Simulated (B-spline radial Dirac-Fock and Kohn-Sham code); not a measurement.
Db³⁴⁺: scattering cross sections and density moments

System: Db³⁴⁺, configuration [Xe] 4f14 5d3 (predicted ground configuration).

Input of the calculation (task.json; shells as n, l, electrons):

```json
{"items": [{
  "Z": 105,
  "q": 34,
  "cfg": [[1, 0, 2], [2, 0, 2], [2, 1, 6], [3, 0, 2], [3, 1, 6], [3, 2, 10], [4, 0, 2], [4, 1, 6], [4, 2, 10], [4, 3, 14], [5, 0, 2], [5, 1, 6], [5, 2, 3]],
  "A": 268,
  "rrms": 5.9599,
  "do": ["scatter"],
  "s": [0.0, 0.07, 0.08, 0.1, 0.12, 0.15, 0.18, 0.22, 0.27, 0.33, 0.4, 0.49, 0.59, 0.72, 0.88, 1.07, 1.3, 1.59, 1.93, 2.36, 2.87, 3.5, 4.26],
  "pz": [0, 0.1, 0.2, 0.3, 0.4, 0.5, 0.6, 0.8, 1.0, 1.2, 1.4, 1.6, 1.8, 2.0, 2.5, 3.0, 4.0, 5.0, 7.0, 10.0, 15.0, 20.0, 30.0, 40.0, 60.0, 100.0],
  "hv_scatter": [1000, 8047.8, 10000, 17479.3, 30000, 50000, 200000, 500000]
}]}
```

Command: `python xray_run.py task.json out`

Level of theory: Dirac-Fock orbitals of the configuration average with a finite nucleus; an atomic code on a B-spline grid.

| Quantity | Value |
| --- | --- |
| Sum of ⟨r⟩ | 17.42 bohr |
| Sum of ⟨r²⟩ | 6.824 bohr² |
| Sum of ⟨1/r⟩ | 976.39 per bohr |
| Langevin diamagnetic susceptibility | -5.40 × 10⁻⁶ cm³/mol |
| Lamb shielding (α²/3)Σ⟨1/r⟩ | 17330 ppm |

Coherent scattering is the Thomson cross section weighted by f₀², without anomalous dispersion; incoherent scattering is Klein-Nishina weighted by S. The Lamb formula is the non-relativistic shielding expression. Electron correlation is left out. A dash stands where the photon energy is too low for the impulse approximation behind that column.

```csv
hν (keV),coherent (b),incoherent (b),incoherent per electron (b)
1,3338,–,–
8.0478,2591,4.112,0.0579
10,2315,5.564,0.0784
17.4793,1481,10.59,0.149
30,794.2,16.30,0.230
50,396.8,21.63,0.305
200,41.88,24.95,0.351
500,8.034,19.52,0.275
```

Incoherent scattering overtakes coherent scattering between 200 and 500 keV.
